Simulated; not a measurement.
Ionisation ladder of francium, from Fr22+ to Fr43+. Each ion is in the ground configuration listed by NIST, and IE = E(next ion) - E(this ion). Method: Dirac Kohn-Sham, PBE, spin-unpolarised, spherical densities, point nucleus; open shells are shared between the two j in proportion to 2j + 1; computed with a radial shooting solver on a logarithmic mesh with Libxc functionals.

species           configuration  E (hartree)  IE, Delta-SCF (eV)  -e(HOMO) (eV)   HOMO  <r> HOMO (bohr)  IE, NIST (eV)    kind  error (eV)
Fr22+    [Kr] 4d10 4f14 5s2 5p3  -24142.5226              616.78         586.24  5p3/2            0.775            620  theory        -3.2
Fr23+    [Kr] 4d10 4f14 5s2 5p2  -24119.8563              646.84         615.81  5p3/2            0.768            690  theory       -43.2
Fr24+    [Kr] 4d10 4f14 5s2 5p1  -24096.0853              677.18         645.64  5p3/2            0.762            720  theory       -42.8
Fr25+        [Kr] 4d10 4f14 5s2  -24071.1995              799.42         782.88  5s1/2            0.686            810  theory       -10.6
Fr26+        [Kr] 4d10 4f14 5s1  -24041.8215              832.70         816.01  5s1/2            0.681            850  theory       -17.3
Fr27+            [Kr] 4d10 4f14  -24011.2204              963.82         932.41  4f7/2            0.380            910  theory       +53.8
Fr28+            [Kr] 4d10 4f13  -23975.8005              1020.3         988.19  4f7/2            0.375            980  theory       +40.3
Fr29+            [Kr] 4d10 4f12  -23938.3059              1077.9         1045.1  4f7/2            0.370           1040  theory       +37.9
Fr30+            [Kr] 4d10 4f11  -23898.6943              1136.6         1103.2  4f7/2            0.366           1110  theory       +26.6
Fr31+            [Kr] 4d10 4f10  -23856.9242              1196.5         1162.4  4f7/2            0.361           1180  theory       +16.5
Fr32+             [Kr] 4d10 4f9  -23812.9545              1257.4         1222.7  4f7/2            0.357           1250  theory        +7.4
Fr33+             [Kr] 4d10 4f8  -23766.7448              1319.5         1284.1  4f7/2            0.353           1320  theory        -0.5
Fr34+             [Kr] 4d10 4f7  -23718.2548              1382.6         1346.5  4f7/2            0.349           1380  theory        +2.6
Fr35+             [Kr] 4d10 4f6  -23667.4451              1446.8         1410.1  4f7/2            0.345           1460  theory       -13.2
Fr36+             [Kr] 4d10 4f5  -23614.2763              1512.0         1474.7  4f7/2            0.341           1530  theory       -18.0
Fr37+             [Kr] 4d10 4f4  -23558.7098              1578.3         1540.3  4f7/2            0.338           1600  theory       -21.7
Fr38+             [Kr] 4d10 4f3  -23500.7071              1645.7         1607.0  4f7/2            0.334           1670  theory       -24.3
Fr39+             [Kr] 4d10 4f2  -23440.2303              1714.0         1674.7  4f7/2            0.331           1740  theory       -26.0
Fr40+             [Kr] 4d10 4f1  -23377.2418              1783.4         1743.5  4f7/2            0.327           1810  theory       -26.6
Fr41+                 [Kr] 4d10  -23311.7044              2137.3         2088.0  4d5/2            0.349           2119  theory       +18.3
Fr42+                  [Kr] 4d9  -23233.1613              2203.2         2153.4  4d5/2            0.347           2182  theory       +21.2
Fr43+                  [Kr] 4d8  -23152.1959              2269.7         2219.4  4d5/2            0.345           2247  theory       +22.7

Reference values: NIST Atomic Spectra Database (exp. = measured, semi-emp. = semi-empirical, theory = theoretical value adopted there). The ionisation energy per charge of the ion left behind rises most, in proportion, at Fr41+ ([Kr] 4d10), from 43.497 to 50.887 eV. Spin polarisation and multiplet splitting are left out, so open shells lie too high by an amount that depends on their filling. Sharing an open shell by 2j + 1 raises it above the true ground level by a part of the spin-orbit splitting, which enters the differences from NIST.

Beside tabulated values, note that spin-unpolarised runs miss the spin-polarisation part of the exchange energy of open shells.

Time and hardware: 23 timed runs behind this took 0.1 to 0.15 s of wall time each (median 0.12 s), on one thread (processor not recorded).
